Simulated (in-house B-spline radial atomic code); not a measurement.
RPA and G0W0 for Ac III (Ac2+), [Rn] 7s1, highest spin, as one setting changes: the share of exact exchange in the PBE hybrid start. A dash marks a level of low quasi-particle weight. Computed with a B-spline radial code for spherical atoms: all electrons, scalar-relativistic (spin-free one-electron X2C), finite nucleus, each spin shell either full or empty, empty states to l = 9 with an (l + 1/2)⁻⁴ tail; G0W0 by contour deformation at full frequency.

Without the two-electron picture change, the correlation of inner shells comes somewhat too large for so heavy an element.

RPA overbinds a lone outer s electron by self-correlation, and G0W0 tends to as well.

```csv
share of exact exchange in the PBE hybrid start,mean-field level (eV),G0W0 level (eV),RPA correlation (Eh)
0,-14.945,7s up -18.007,-7.8891
0.1,?,?,?
0.2,-15.399,7s up -17.966,-7.7756
0.3,?,?,?
0.4,-15.847,7s up -17.902,-7.6738
0.5,-16.069,7s up -17.871,-7.6252
0.6,-16.289,7s up -17.841,-7.5779
0.7,-16.507,7s up -17.813,-7.5319
0.8,-16.724,7s up -17.785,-7.4869
0.9,-16.940,7s up -17.759,-7.4429
1,-17.153,7s up -17.733,-7.3999
```

Problem. What belongs in the row for 0.3?

Solution. mean-field level (eV): -15.624; G0W0 level (eV): 7s up -17.933; RPA correlation (Eh): -7.7238.

Problem. What belongs in the row for 0.1?

Solution. mean-field level (eV): -15.173; G0W0 level (eV): 7s up -17.996; RPA correlation (Eh): -7.8298.

Run times: 9 timed runs behind this took 17 to 20 s of wall time each (median 18 s), on one thread (processor not recorded).
